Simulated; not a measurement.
Reactions of CH4ClFSSi, SMILES `CS[SiH](F)Cl`.

Computed with an electronic-structure code on PBE0-D4/def2-TZVP structures; ΔE is electronic, products minus reactants. CBS: MP2 limit from def2 TZ/QZ plus the TZ coupled-cluster correction, frozen cores. This one scheme is used for every species, atoms too. Functionals use def2-TZVPP. B3LYP here is the variant with VWN-RPA as its local correlation; programs differ in this. No spin–orbit coupling; open shells (•) take unrestricted orbitals. Spin–orbit coupling would lower the free atoms: a little for C, Cl, F, S, Si. One conformer a species, not always the lowest.

```
                                                                   reaction  B3LYP-D4 (kcal/mol)  MP2/CBS(def2) (kcal/mol)  CCSD(T)/CBS(def2) (kcal/mol)
                                 `CS[SiH](F)Cl` + H₂S → `CS[SiH](F)S` + HCl                  9.5                       9.4                           9.4
                           `CS[SiH](F)Cl` + SiH₄ → `CS[SiH](F)[SiH3]` + HCl                 25.8                      28.5                          26.1
                           `CS[SiH](F)Cl` → C• + Cl• + F• + 4 H• + S• + Si•                770.1                     795.7                         777.8
                               `CS[SiH](F)Cl` + HCl → `CS[SiH](Cl)Cl` + H–F                 10.7                       7.8                           9.6
           `CS[SiH](F)Cl` + trifluoromethane → `F[SiH](Cl)C(F)(F)F` + CH₃SH                 24.8                      28.0                          25.9
                              `CS[SiH](F)Cl` + HCl → `F[SiH](Cl)Cl` + CH₃SH                 -7.9                      -7.9                          -8.0
`CS[SiH](F)Cl` + `O[SiH2][AlH][Cl]` → `O[SiH2][SiH](F)Cl` + `C[S][AlH][Cl]`                 -9.1                      -9.2                          -9.1
                                 `CS[SiH](F)Cl` + NH₃ → `CS[SiH](N)F` + HCl                  7.8                       8.8                           7.9
               `CS[SiH](F)Cl` + `S[SiH2]Cl` → `F[SiH](Cl)S[SiH2]Cl` + CH₃SH                  0.0                       0.1                           0.4
                                  `CS[SiH](F)Cl` + H₂ → `F[SiH2]Cl` + CH₃SH                 11.6                      14.0                          11.6
```

Largest T1 diagnostic: 0.012, for `CS[SiH](F)[SiH3]`.

Wall-clock times of runs on species here (2 to 12 atoms): PBE0-D4/def2-TZVPP single point (21 runs), 0.05 to 9.5 s each on 2 to 4 threads, plus one NVIDIA H100 GPU for one of the runs; B3LYP-D4/def2-TZVPP single point (21 runs), 0.1 to 15 s each on 2 to 4 threads, plus one NVIDIA H100 GPU for one of the runs; PBE0-D4/def2-TZVP relaxation (21 runs), 0.15 s to 1.7 min each on 2 to 4 threads, plus one NVIDIA H100 GPU for one of the runs; PBE0-D4/def2-TZVP vibrational analysis (17 runs), 0.15 s to 8.4 min each on 2 to 4 threads. They ran on various AMD EPYC, Arm Neoverse and Intel Xeon processors (where recorded). Some hosts and some GPUs were shared with other jobs. The program was a development build.
